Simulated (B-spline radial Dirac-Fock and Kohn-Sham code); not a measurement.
**The Rf atom: differential elastic cross section for electrons at 21.9 keV**

Level of theory: relativistic (Dirac) partial waves in the static field of the Dirac-Fock atom with Furness-McCarthy exchange, without polarisation or absorption potentials; a radial finite-basis atomic code.

Input file task.json (cfg lists n, l and occupation; rrms is the nuclear radius in fm):

```json
{"items": [{
  "Z": 104,
  "q": 0,
  "cfg": [[1, 0, 2], [2, 0, 2], [2, 1, 6], [3, 0, 2], [3, 1, 6], [3, 2, 10], [4, 0, 2], [4, 1, 6], [4, 2, 10], [4, 3, 14], [5, 0, 2], [5, 1, 6], [5, 2, 10], [5, 3, 14], [6, 0, 2], [6, 1, 6], [6, 2, 2], [7, 0, 2]],
  "A": 267,
  "rrms": 5.9532,
  "do": "elastic",
  "energies": [[21900.0, 0]],
  "theta": [0, 10, 20, 30, 40, 50, 60, 70, 80, 90, 100, 110, 120, 130, 140, 150, 160, 170, 180]
}]}
```

Launch: `python xray2_run.py task.json out`

| θ (°) | dσ/dΩ (a₀²/sr) | Sherman function |
| --- | --- | --- |
| 0 | 601 | 0.000 |
| 10 | 1.97 | 0.001 |
| 20 | 0.244 | 0.009 |
| 30 | 0.0753 | -0.017 |
| 40 | 0.0336 | -0.056 |
| 50 | 0.0178 | -0.032 |
| 60 | 0.0103 | 0.081 |
| 70 | 0.00628 | 0.237 |
| 80 | 0.00401 | 0.329 |
| 90 | 0.00281 | 0.231 |
| 100 | 0.00232 | -0.080 |
| 110 | 0.00235 | -0.394 |
| 120 | 0.00274 | -0.525 |
| 130 | 0.00333 | -0.503 |
| 140 | 0.00399 | -0.413 |
| 150 | 0.00462 | -0.305 |
| 160 | 0.00513 | -0.199 |
| 170 | 0.00546 | -0.098 |
| 180 | 0.00557 | 0.000 |

The total elastic cross section is 2.59 a₀², the first transport cross section 0.0755 a₀² and the second, weighted with (3/2) sin²θ, 0.127 a₀². The mean deflection is ⟨1 − cos θ⟩ = 0.0292, and 0.78 % of the collisions scatter beyond 90°.

On this grid of angles the cross section has a minimum near 100°.

Values without a named source are computed, but for edge energies of neutral atoms, which are taken from tables.
